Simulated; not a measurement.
SiMe(NMe2)3 (C₇H₂₁N₃Si), relaxed as a singlet with RKS r2SCAN-D4/def2-SVP, starting from the GFN2-xTB geometry. Force threshold 0.03 eV/Å.

Start:

```xyz
32

Si    0.260   -0.405    0.034
C     1.287   -2.003    0.175
H     1.640   -2.157    1.189
H     2.157   -1.972   -0.472
H     0.703   -2.873   -0.103
N    -0.509   -0.114    1.555
C    -0.731    1.201    2.096
C    -1.231   -1.137    2.267
H    -1.792    1.483    2.057
H    -0.160    1.929    1.531
H    -0.414    1.240    3.145
H    -1.011   -2.106    1.831
H    -0.936   -1.146    3.322
H    -2.314   -0.970    2.220
N    -0.924   -0.636   -1.206
C    -2.229   -0.029   -1.175
C    -0.597   -1.183   -2.497
H    -2.312    0.800   -1.890
H    -2.428    0.353   -0.179
H    -2.996   -0.769   -1.430
H     0.376   -1.660   -2.454
H    -1.345   -1.926   -2.794
H    -0.569   -0.405   -3.271
N     1.331    0.893   -0.369
C     2.555    1.136    0.351
C     0.958    1.995   -1.215
H     3.376    1.322   -0.351
H     2.799    0.269    0.956
H     2.469    2.009    1.010
H     0.044    1.752   -1.747
H     0.792    2.915   -0.640
H     1.749    2.196   -1.946
```

Question: Estimate the energy that the relaxation releases and the steps that it takes.

Answer: 3.2 kcal/mol, in 11 steps; 88 s on 4 threads of Arm Neoverse V2 on a shared host. The force fell under the threshold at step 8, but the optimiser went on. No frequencies were taken in this run, so the end may be a saddle point.

Question: Does the start keep its bonding?

Answer: By distances, no bond broke or formed. The bond that changes most is Si1–C2, from 1.90 to 1.88 Å (atoms count from 1).

Question: Predict the relaxed structure.

Answer: 
```xyz
32

Si    0.278   -0.433    0.039
C     1.290   -2.010    0.181
H     1.899   -2.014    1.100
H     1.977   -2.125   -0.674
H     0.642   -2.902    0.209
N    -0.528   -0.118    1.551
C    -0.707    1.206    2.099
C    -1.274   -1.141    2.246
H    -1.767    1.543    2.062
H    -0.103    1.935    1.538
H    -0.394    1.252    3.162
H    -1.083   -2.132    1.805
H    -0.994   -1.194    3.318
H    -2.371   -0.969    2.206
N    -0.911   -0.616   -1.222
C    -2.242   -0.062   -1.146
C    -0.569   -1.132   -2.527
H    -2.390    0.793   -1.842
H    -2.448    0.295   -0.126
H    -3.012   -0.819   -1.402
H     0.443   -1.566   -2.524
H    -1.271   -1.928   -2.848
H    -0.590   -0.347   -3.314
N     1.330    0.903   -0.344
C     2.552    1.146    0.387
C     0.963    1.975   -1.238
H     3.411    1.305   -0.296
H     2.798    0.290    1.034
H     2.486    2.044    1.039
H     0.038    1.722   -1.777
H     0.793    2.936   -0.705
H     1.754    2.164   -1.992
```
Bond lengths: 6 × C–N 1.44 Å; 3 × N–Si 1.74 Å; 1 × C–Si 1.88 Å; 21 × C–H 1.10 to 1.11 Å.
